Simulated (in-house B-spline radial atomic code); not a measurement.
**Cn+: [Ar] (3d3/2)3 (3d5/2)6 4s2 4p6 4d10 4f14 5s2 5p6 5d10 5f14 6s2 6p6 6d10 7s2 (with a hole in an inner shell)**

Method: Dirac-Hartree-Fock, average of the jj configuration, Fermi nucleus of rms radius 6.07159 fm. Calculated with a radial B-spline atomic code at the basis-set limit.

Effective charges: Z_r = [3n² - l(l+1)]/(2<r>) from the radius, Z_e = n√(-2ε) from the energy, and Slater's rules. Values are occupation-weighted means over j. An effective charge above Z reflects the relativistic contraction of the inner shells.

```
shell  electrons   ε (eV)  <r> (bohr)     Z_r     Z_e  Slater
   1s          2  -192600    0.009823  152.70  118.98  111.70
   2s          2   -39500     0.04025  149.06  107.76  107.85
   2p          6   -31202     0.04015  124.52   95.78  107.85
   3s          2   -10761      0.1065  126.78   84.37  100.75
   3p          6  -8481.2      0.1142  109.48   74.90  100.75
   3d          9  -6523.7      0.1085   96.81   65.69   91.20
   4s          2  -3154.4       0.228  105.26   60.91   85.10
   4p          6  -2392.3      0.2515   91.46   53.04   85.10
   4d         10  -1674.1      0.2631   79.81   44.37   73.85
   4f         14  -1095.7      0.2493   72.21   35.90   62.45
   5s          2  -850.96      0.4528   82.82   39.54   55.35
   5p          6  -590.74      0.5141   71.00   32.95   55.35
   5d         10  -329.95      0.5855   58.93   24.62   41.85
   6s          2  -172.11       0.928   58.19   21.34   23.35
   5f         14  -109.25       0.691   45.59   14.17   30.45
   6p          6  -96.715       1.139   46.53   16.00   23.35
   6d         10  -25.662       1.612   31.63    8.24    9.85
   7s          2   -22.09       2.305   31.89    8.92    5.35
```

The least bound orbital is 7s1/2 at -22.09 eV, and it is also the most diffuse (<r> = 2.305 bohr). The part-filled 3d shell lies below the filled 7s shell in orbital energy.

Time and hardware: the calculation behind this needed 2.1 s of wall time on one thread (processor not recorded).
